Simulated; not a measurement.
Harmonic frequencies (cm⁻¹) at PBE0-D4/def2-TZVP from the program: 100, 161, 182, 198, 228, 276, 295, 359, 406, 452, 594, 620, 700, 869, 944, 963, 1019, 1136, 1178, 1187, 1222, 1232, 1266, 1389, 1408, 1464, 1469, 1474, 1485, 1489, 1502, 1506, 2368, 3021, 3066, 3071, 3085, 3150, 3150, 3156, 3158, 3164.

Each molecule was computed in one conformer, which needn't be the lowest.

Task: Which molecule is it?
A. `C1CCSCC1`
B. `CC1OCCO1`
C. `CN1CCCC1=O`
D. `COC(C)(C)C#N`

Result: D.

Wall times of runs on species here: PBE0-D4/def2-TZVP vibrational analysis (4 runs), 93 s to 3.4 min each. They ran on one NVIDIA H100 GPU, with 2 threads of AMD EPYC 7R13. Shared hosts and GPUs; development build.
